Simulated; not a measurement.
Reactions of BH9SSi3, SMILES `BS[SiH2][SiH2][SiH3]`.

Program: an electronic-structure code. Geometries: PBE0-D4/def2-TZVP. ΔE: electronic, gas phase. CBS: MP2 limit from def2 TZ/QZ plus the TZ coupled-cluster correction, frozen cores. This one scheme is used for every species. DFT in def2-TZVPP. Elements past krypton have def2 core potentials. For Ge, Sn, Te outer-core shells are correlated without core-valence functions, which leaves a few kJ/mol of doubt a bond. Scalar relativity is left out up to krypton. One conformer a species, not always the lowest.

| reaction | CCSD(T)/CBS(def2) (kJ/mol) |
| --- | --- |
| `BS[SiH2][SiH2][SiH3]` + `[OH][SnH3]` → `[SiH3][SiH2][O][SnH3]` + `BS[SiH3]` | -87 |
| `BS[SiH2][SiH2][SiH3]` + `OBF` → `FBO[SiH2][SiH3]` + `BS[SiH3]` | -65 |
| `BS[SiH2][SiH2][SiH3]` + `BNC=C` → `BN(C=C)[SiH2][SiH3]` + `BS[SiH3]` | -16 |
| `BS[SiH2][SiH2][SiH3]` + `[SiH3][SiH2][SiH2][GeH3]` → `[SiH3][SiH2][SiH2][GeH2][SiH2][SiH3]` + `BS[SiH3]` | ? |
| `BS[SiH2][SiH2][SiH3]` + `NCS` → `N[SiH2][SiH2][SiH3]` + `BSCS` | -15 |
| `BS[SiH2][SiH2][SiH3]` + SiH₄ → `[SiH3][SiH2][SiH2][SiH3]` + `BS` | ? |
| `BS[SiH2][SiH2][SiH3]` + `[SiH3][SiH2][GeH3]` → `[SiH3][SiH2][SiH2][GeH2][SiH2][SiH3]` + `BS` | 18 |
| `BS[SiH2][SiH2][SiH3]` + CH₃OH → `CO[SiH2][SiH3]` + `BS[SiH3]` | -67 |
| `BS[SiH2][SiH2][SiH3]` + H₂Te → `[SiH3][SiH2][TeH]` + `BS[SiH3]` | ? |

Task: Fill in the missing values. (Best estimate.)

Result: the program gave: `BS[SiH2][SiH2][SiH3]` + `[SiH3][SiH2][SiH2][GeH3]` → `[SiH3][SiH2][SiH2][GeH2][SiH2][SiH3]` + `BS[SiH3]`: -21.4 kJ/mol; `BS[SiH2][SiH2][SiH3]` + SiH₄ → `[SiH3][SiH2][SiH2][SiH3]` + `BS`: +45.7 kJ/mol; `BS[SiH2][SiH2][SiH3]` + H₂Te → `[SiH3][SiH2][TeH]` + `BS[SiH3]`: -52.1 kJ/mol.

Largest T1 diagnostic: 0.015, for `BS[SiH2][SiH2][SiH3]`.

Wall-clock times of runs on species here (3 to 20 atoms): PBE0-D4/def2-TZVPP single point (21 runs), 0.25 to 12 s each on 2 to 8 threads, plus one NVIDIA H100 GPU for 2 of the runs; PBE0-D4/def2-TZVP vibrational analysis (17 runs), 1.5 s to 5.1 min each on 2 to 8 threads, plus one NVIDIA H100 GPU for one of the runs. They ran on various AMD EPYC and Arm Neoverse processors (where recorded). Some hosts and some GPUs were shared with other jobs. The program was a development build.
